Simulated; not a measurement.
Values are calculated unless marked as measured or tabulated.
Nd III, 58 electrons, occupied as [Xe] 4f4 (the NIST ground configuration).

Level of theory: scalar-relativistic Kohn-Sham, r2SCAN, spin-polarised, spherical densities, finite nucleus; open shells are filled with parallel spins first (spin-orbit coupling, left out, can overturn this in heavy ions); meta-GGA in the generalised Kohn-Sham scheme; Fermi nuclear charge, rms radius 4.9123 fm (a radial shooting solver on a logarithmic mesh with Libxc functionals).

Energy parts (hartree):
total: -9624.0592
kinetic: 10242.5930
electron-nucleus: -23346.6181
Hartree: 3702.4969
exchange-correlation: -222.5309

Orbitals (lengths in bohr, moments of r in powers of bohr; <r^-3> diverges for s and p1/2; r(max) is where P^2 peaks):
orbital  occ.  eigenvalue (hartree)  <r^-3>      <r^4>   r(max)
1s up       1             -1597.857       -  1.529e-06  0.01510
1s down     1             -1597.857       -  1.529e-06  0.01510
2s down     1             -259.5559       -  0.0002489  0.08545
2s up       1             -259.5550       -  0.0002489  0.08545
2p down     3             -231.9553    9019  0.0001835  0.06893
2p up       3             -231.9548    9019  0.0001836  0.06893
3s up       1             -56.95786       -   0.009883   0.2434
3s down     1             -56.90875       -   0.009859   0.2434
3p up       3             -48.20474    1842    0.01036   0.2385
3p down     3             -48.15545    1845    0.01032   0.2384
3d up       5             -36.06360   250.3   0.008510   0.1964
3d down     5             -36.02479   250.8   0.008470   0.1962
4s up       1             -11.87013       -     0.2527   0.5656
4s down     1             -11.73164       -     0.2521   0.5652
4p up       3              -8.99024   395.9     0.3321   0.5902
4p down     3              -8.84872   396.3     0.3315   0.5897
4d up       5              -4.88221   44.55     0.5538   0.6192
4d down     5              -4.73646   44.59     0.5576   0.6184
5s up       1              -2.03392       -      8.629    1.320
5s down     1              -1.95136       -      9.342    1.333
5p up       3              -1.33146   54.82      16.17    1.491
5p down     3              -1.27000   51.19      17.58    1.512
4f up       4              -0.56075   5.000      6.682   0.6623
5d up       0              -0.49098   3.193      95.33    2.035
6s up       0              -0.46268       -      341.6    3.359
5d down     0              -0.44732   3.050      104.8    2.070
4f down     0              -0.43017   4.756      9.986   0.6646

The highest occupied level is 4f up at -15.259 eV. The density falls to 0.001 e/bohr^3 at r = 3.57 bohr. Spin moment in Bohr magnetons: 4.

The run behind this needed 0.29 s on one thread (processor not recorded).
